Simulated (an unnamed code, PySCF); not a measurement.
The pair A = H2O (SMILES O) (first 3 atoms), B = CHF3 (SMILES FC(F)F); geometry from B3LYP-D3(BJ)/def2-TZVP.
(charge 0, multiplicity 1):
```json
[
 {"atom": "O", "x (Å)": "0.2083", "y (Å)": "-0.0571", "z (Å)": "0.0333"},
 {"atom": "H", "x (Å)": "0.3308", "y (Å)": "0.7735", "z (Å)": "-0.4386"},
 {"atom": "H", "x (Å)": "0.6940", "y (Å)": "-0.7178", "z (Å)": "-0.4716"},
 {"atom": "F", "x (Å)": "0.6161", "y (Å)": "1.1412", "z (Å)": "3.6673"},
 {"atom": "C", "x (Å)": "0.2246", "y (Å)": "-0.0891", "z (Å)": "3.2898"},
 {"atom": "F", "x (Å)": "-0.8986", "y (Å)": "-0.3928", "z (Å)": "3.9617"},
 {"atom": "F", "x (Å)": "1.1799", "y (Å)": "-0.9607", "z (Å)": "3.6601"},
 {"atom": "H", "x (Å)": "0.0644", "y (Å)": "-0.1280", "z (Å)": "2.2133"}
]
```

Correlated levels freeze the cores. CBS(a, b) extrapolates the correlation energy as X⁻³ and adds the Hartree–Fock energy of set b. MP2 and its Hartree–Fock in aug-cc-pVTZ are density fitted.

The values were computed with the unnamed code; PySCF for the dispersion terms.

The monomers are drawn apart, rigid, along the line of their centres of mass. Counterpoise-corrected interaction energies (kcal/mol):

```csv
level,R = 4.556 Å,R = 5.430 Å
PBE/def2-TZVPPD,-1.8894,-0.9345
PBE-D3(BJ)/def2-TZVPPD,-2.0789,-1.0043
wB97M-V/def2-TZVPPD,-2.0763,-1.0531
"MP2/CBS(aug-cc-pVDZ, aug-cc-pVTZ) + ΔCCSD(T)/aug-cc-pVDZ",-2.1165,-1.0568
```

Q: R is the distance of the centres of mass. Find the local exponent m of E ∝ R⁻ᵐ between the two points.

A: 
m = ln(E₁/E₂)/ln(R₂/R₁): PBE/def2-TZVPPD 4.0; PBE-D3(BJ)/def2-TZVPPD 4.1; wB97M-V/def2-TZVPPD 3.9; MP2/CBS(aug-cc-pVDZ, aug-cc-pVTZ) + ΔCCSD(T)/aug-cc-pVDZ 4.0. For scale, two fixed dipoles give m = 3, dipole and quadrupole 4, quadrupoles 5, and dispersion or dipole-induced dipole 6 at long range; at these distances several terms mix, and what is left of overlap and damping shifts m, so it need not match one of them.
